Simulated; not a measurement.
The numbers below are computed, except where a source is named.
Problem. These are the eigenvalues of the occupied orbitals of an atom or ion with whole-number occupations (eV). Code: a radial shooting solver on a logarithmic mesh with Libxc functionals. Model: non-relativistic Kohn-Sham, LDA (Slater exchange, Perdew-Wang correlation), spin-polarised, spherical densities, point nucleus.

orbital  eigenvalue
1s up     -98134.01
1s down   -98134.01
2s up     -16977.07
2s down   -16977.03
2p up     -16421.95
2p down   -16421.92
3s up     -4258.468
3s down   -4258.230
3p up     -3986.861
3p down   -3986.640
3d up     -3477.861
3d down   -3477.688
4s up     -1063.745
4s down   -1063.600
4p up     -939.0771
4p down   -938.9255
4d up     -706.4340
4d down   -706.2640
4f up     -384.6233
4f down   -384.3959
5s up     -231.4419
5s down   -230.4958
5p up     -183.7513
5p down   -182.7460
5d up     -100.8208
5d down    -99.6876
6s up      -36.2977
6s down    -35.0791
6p up      -22.9936
6p down    -21.8317
5f up       -9.9170
6d up       -4.9523
7s up       -4.3676
7p up       -2.1574

Which element is it, and in what charge state? The configuration may be excited. Open shells, if any, are filled with parallel spins first.

Solution. Z = 91, protactinium, charge 0: Pa in [Rn] 5f2 6d1 7s1 7p1. The list shows which subshells hold electrons but not how many an open one holds; the 1s level, -3606.4 hartree, gives Z - s = 84.9 by -(Z - s)^2/2, which with screening narrows Z to a few neighbours, and the depths of the outer levels then fix element, charge and occupations together.

Cost: the calculation behind this took 0.41 s of wall time on one thread (processor not recorded).
